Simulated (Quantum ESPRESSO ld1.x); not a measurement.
Values are calculated unless marked as measured or tabulated.
Pa LXIII, 29 electrons, occupied as [Ar] 3d10 4s1. Code: ld1.x of Quantum ESPRESSO 7.5. Model: scalar-relativistic Kohn-Sham, LDA (Slater exchange, VWN5 correlation), spin-polarised, spherical densities, point nucleus; open shells are filled with parallel spins first.

Radial electron density D(r) = 4 pi r^2 rho(r):

```
   r/bohr * D(r) (the largest magnitude, 173, reaches the edge; | marks zero)
 0.001115 |       *
 0.001257 |        *
 0.001406 |         *
 0.001585 |           *
 0.001788 |             *
 0.002016 |               *
 0.002254 |                 *
 0.002542 |                   *
 0.002866 |                      *
 0.003206 |                        *
 0.003614 |                           *
 0.004075 |                              *
 0.004558 |                                *
 0.005139 |                                   *
 0.005794 |                                     *
 0.006481 |                                       *
 0.007307 |                                        *
 0.008239 |                                        *
 0.009216 |                                        *
  0.01039 |                                        *
  0.01172 |                                       *
   0.0131 |                                     *
  0.01477 |                                    *
  0.01666 |                                   *
  0.01863 |                                   *
  0.02101 |                                    *
  0.02369 |                                      *
  0.02671 |                                          *
  0.02987 |                                              *
  0.03368 |                                                  *
  0.03797 |                                                     *
  0.04247 |                                                      *
  0.04789 |                                                     *
    0.054 |                                                  *
  0.06039 |                                              *
  0.06809 |                                          *
  0.07678 |                                        *
  0.08588 |                                        *
  0.09682 |                                          *
   0.1092 |                                             *
   0.1221 |                                              *
   0.1377 |                                            *
   0.1552 |                                      *
   0.1736 |                              *
   0.1958 |                     *
   0.2207 |             *
   0.2469 |       *
   0.2784 |    *
   0.3138 |  *
   0.3539 |*
   0.3958 |*
   0.4463 *
   0.5032 *
   0.5628 *
   0.6345 *
   0.7154 *
   0.8002 *
```

D(r) has 3 maxima, at r = 0.00871, 0.0432, 0.122 bohr, and minima at 0.0179, 0.0806 bohr, inside which lie 1.86, 11.04 electrons.

Run time: the run behind this took 0.67 s on one thread (processor not recorded).
